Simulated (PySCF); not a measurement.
**Computed properties of In(H)(F)2(HOMe) (CH5F2InO), SMILES CO.[F][InH][F] (of its parts, which are bonded in the computed structure), neutral, multiplicity 1**

In(H)(F)2(HOMe) (CH₅F₂InO), SMILES CO.[F][InH][F] (of its parts, which are bonded in the computed structure), neutral, multiplicity 1. Coordinates come from a r2SCAN-D4/def2-SVP optimisation. The structure was generated by enumeration; whether it is a known compound was not checked. The def2 effective core potentials stand for the cores of In; spin–orbit coupling is left out. Other conformers were not sampled. All values are computed for the isolated molecule unless a solvent is named; none is compared with measurement here.

**Structure.** All 24 harmonic modes at r2SCAN-D4/def2-SVP (PySCF) are real, so it is a minimum.

**Vibrations.** The strongest infrared lines (harmonic, unscaled, degenerate partners summed) lie at 3501 cm⁻¹ (230 km/mol, H 94 %), 817 cm⁻¹ (181 km/mol, H 92 %), 411 cm⁻¹ (106 km/mol, H 90 %). The softest mode is at 99 cm⁻¹ and the zero-point energy is 39.9 kcal/mol.

**Electronic structure.** M06-2X/def2-TZVP (PySCF) places the frontier levels at -10.99 and -0.34 eV, a gap of 10.65 eV, and gives a dipole moment of 2.90 D and a mean polarisability of 48.2 bohr³. PBE/def2-TZVP (PySCF) at the same geometry gives -7.65 and -1.98 eV, so its gap is 4.98 eV narrower. An orbital gap is neither the optical nor the fundamental gap.

**Excitations.** TDDFT-ωB97X/def2-SVPD (PySCF) has S1 at 7.74 eV (160 nm, f = 0.103, bright); the most intense of the 10 singlets computed lies at 8.87 eV (f = 0.16). T1 (TDA) is at 6.62 eV. TDDFT-PBE/def2-SVPD (PySCF) puts S1 at 5.78 eV. No vertical singlet excitation falls in the visible range (under 3.1 eV).
